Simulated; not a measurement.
A set of 12 reactions (ligand exchange), with CCSD(T)/CBS values in kJ/mol:

```tsv
reaction	ΔE
`[SiH3]N[SiH2]S` + `[NH2][GaH][SiH3]` → `[SiH3][NH][GaH][SiH3]` + `N[SiH2]S`	3.8
`CC(=O)O[SiH3]` + `CCBS` → `CCBS[SiH3]` + `CC(=O)O`	29.7
`O=C=N[SiH2]Cl` + `BN` → `BN[SiH2]Cl` + `N=C=O`	42.8
`CC[SiH2][SnH3]` + NH₃ → `N[SiH2][SnH3]` + `CC`	-43.3
`COB(O)O` + `O[SiH3]` → `OB(O)O[SiH3]` + CH₃OH	-2.0
`C[S][Zn][Br]` + NH₃ → `C[S][Zn][NH2]` + HBr	139.6
`C=NB(N)O` + H₂Te → `NB(O)[TeH]` + `C=N`	9.0
`C#CSS[SiH2]C` + `BO` → `BO[SiH2]C` + `C#CSS`	-24.6
`[SiH3]BO[SiH3]` + `C[O][GeH]([OH])[Cl]` → `C[O][GeH]([Cl])[O][SiH3]` + `BO[SiH3]`	-125.0
`CS[SiH2]BO` + `O[SiH3]` → `CS[SiH2]O[SiH3]` + `BO`	-144.9
`C[CH2][Ga]([OH])[F]` + H₂S → `C[CH2][Ga]([F])[SH]` + H₂O	-38.3
`[F][SnH]([F])[F]` + `O[SiH3]` → `[F][SnH]([F])[O][SiH3]` + H–F	1.7
```

Computed with an electronic-structure code on PBE0-D4/def2-TZVP structures; ΔE is electronic, products minus reactants. CCSD(T)/CBS is the MP2 limit (def2-TZVPP, def2-QZVPP) plus CCSD(T) − MP2 in def2-TZVPP, frozen cores. This one scheme is used for every species. DFT in def2-TZVPP. B3LYP here is the variant with VWN-RPA as its local correlation; programs differ in this. Elements past krypton have def2 core potentials. For Br, Ga, Ge, Sn, Te outer-core shells are correlated without core-valence functions, which leaves a few kJ/mol of doubt a bond. Scalar relativity is left out up to krypton. Each species was taken in one conformer, which may not be the lowest.

Problem. Give the mean, mean absolute and largest difference (level minus CCSD(T)/CBS, kJ/mol) for: PBE-D4, r2SCAN-D4, B3LYP-D4, ωB97M-V, B2PLYP, PBE, r2SCAN, PBE0, SCS-MP2/def2-TZVPP, CCSD/def2-TZVPP, CCSD(T)/def2-TZVPP, MP2/def2-QZVPP, HF/CBS(def2), CCSD/CBS(def2). (Best estimate.)

Solution. The program gave:
| level | mean | mean absolute | largest |
| --- | --- | --- | --- |
| PBE-D4 | 5.0 | 9.4 | 26.6 |
| r2SCAN-D4 | 2.6 | 4.4 | 14.2 |
| B3LYP-D4 | 1.2 | 3.5 | 10.4 |
| ωB97M-V | 1.3 | 2.8 | 10.7 |
| B2PLYP | 1.0 | 5.0 | 11.0 |
| PBE | 5.9 | 9.8 | 30.9 |
| r2SCAN | 2.8 | 4.8 | 15.7 |
| PBE0 | 4.2 | 6.8 | 20.7 |
| SCS-MP2/def2-TZVPP | -1.4 | 5.0 | -10.1 |
| CCSD/def2-TZVPP | 0.1 | 3.5 | -7.5 |
| CCSD(T)/def2-TZVPP | 0.3 | 2.4 | -8.9 |
| MP2/def2-QZVPP | -1.9 | 3.2 | -9.3 |
| HF/CBS(def2) | -1.0 | 16.1 | -28.4 |
| CCSD/CBS(def2) | -0.2 | 2.2 | -5.1 |

The largest T1 diagnostic in the set is 0.018, for `N=C=O` (customary mark 0.02).

CCSD(T)/CBS is a level of theory with its own doubt, and the functionals carry their triple-zeta basis error, so these figures describe this set and don't rank the functionals.

Wall times of runs on species here (2 to 14 atoms): PBE-D4/def2-TZVPP single point (44 runs), 0.2 to 5 s each on 2 to 4 threads, plus one NVIDIA H100 GPU for 3 of the runs; B3LYP-D4/def2-TZVPP single point (44 runs), 0.25 to 8 s each on 2 to 4 threads, plus one NVIDIA H100 GPU for 3 of the runs; MP2/def2-QZVPP single point (28 runs), 3.3 to 41 s each on 2 to 4 threads, plus one NVIDIA H100 GPU for 3 of the runs; PBE0-D4/def2-TZVP vibrational analysis (37 runs), 0.8 s to 4.3 min each on 2 to 4 threads. They ran on various AMD EPYC, Arm Neoverse and Intel Xeon processors (where recorded). Some hosts and some GPUs were shared with other jobs. The program was a development build.
